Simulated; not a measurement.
Isolated molecules relaxed with PBE0-D4/def2-TZVP; ΔE leaves out vibrations. CBS: MP2 limit from def2 TZ/QZ plus the TZ coupled-cluster correction, frozen cores. DFT in def2-TZVPP. For Br outer-core shells are correlated without core-valence functions, which leaves a few kJ/mol of doubt a bond. Scalar relativity is left out up to krypton. One conformer a species, not always the lowest.

`[CH3][Al]([SH])[Br]` + `CCC(C)C(C)C` → `C[CH](C)[Al]([CH3])[Br]` + `CCC(C)S`  (formal exchange of groups at the Al–S bond)

CCSD(T)/CBS gives +142.1 kJ/mol.

Q: Another level gave +141.0 kJ/mol. Which?
A. revPBE/def2-TZVPP
B. CAM-B3LYP/def2-TZVPP
C. PBE-D4/def2-TZVPP
D. BHLYP-D4/def2-TZVPP

A: D. BHLYP-D4 141.0, PBE-D4 131.2, revPBE 124.4, CAM-B3LYP 136.6 kJ/mol.

Largest T1 diagnostic among the species: 0.009.

From PBE to PBE0 (25 % exact exchange), in def2-TZVPP and without D4, ΔE moves by +6.7 kJ/mol. At CCSD(T), def2-SVP lies +7.6 kJ/mol from the extrapolated value and def2-TZVPP +1.1 kJ/mol.

CCSD(T)/CBS has its own doubt, a few kJ/mol and more with outer-core shells, so smaller differences from it don't rank the levels.

Wall-clock times of runs on species here: PBE0-D4/def2-TZVP vibrational analysis (3 runs), 63 s to 4.3 min each. They ran on 3 to 4 threads of Intel Xeon (where recorded), plus one NVIDIA H100 GPU for one of the runs. Some shared hosts and GPUs; development build.
